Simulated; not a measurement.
Reactions of CH6GeSSi (`[SiH3][CH]1[S][GeH2]1`).

Isolated molecules relaxed with PBE0-D4/def2-TZVP; ΔE leaves out vibrations. CBS: MP2 limit from def2 TZ/QZ plus the TZ coupled-cluster correction, frozen cores. Functionals use def2-TZVPP. For Ge, Se outer-core shells are correlated without core-valence functions, which leaves a few kJ/mol of doubt a bond. Scalar relativity is left out up to krypton. Each species was taken in one conformer, which may not be the lowest.

| reaction | ωB97M-V (kJ/mol) |
| --- | --- |
| `[SiH3][CH]1[S][GeH2]1` + `B[SiH2][SiH3]` → `B[SiH2][SiH2][SiH3]` + `[CH2]1[S][GeH2]1` | 5 |
| `[SiH3][CH]1[S][GeH2]1` + `CB(C)N` → `CB(C)N[SiH3]` + `[CH2]1[S][GeH2]1` | -28 |
| `[SiH3][CH]1[S][GeH2]1` + `C[SiH2][AlH][OH]` → `C[SiH2][AlH][O][SiH3]` + `[CH2]1[S][GeH2]1` | -97 |
| `[SiH3][CH]1[S][GeH2]1` + `[SiH3][NH][GeH3]` → `[SiH3][N]([SiH3])[GeH3]` + `[CH2]1[S][GeH2]1` | -48 |
| `[SiH3][CH]1[S][GeH2]1` + `NB[SeH]` → `NB[Se][SiH3]` + `[CH2]1[S][GeH2]1` | -47 |

(1) Give the CCSD(T)/CBS values in the same order. (Estimate.)

Largest T1 diagnostic: 0.014, for `B[SiH2][SiH2][SiH3]`.

Results:

(1) The calculation gave: 5, -26, -94, -47, -46 kJ/mol.

Wall times of runs on species here (7 to 15 atoms): PBE0-D4/def2-TZVPP single point (12 runs), 2.6 to 5 s each; PBE0-D4/def2-TZVP vibrational analysis (9 runs), 70 s to 4.8 min each. They ran on 2 to 4 threads of various AMD EPYC, Arm Neoverse and Intel Xeon processors (where recorded). Some hosts were shared with other jobs. The program was a development build.
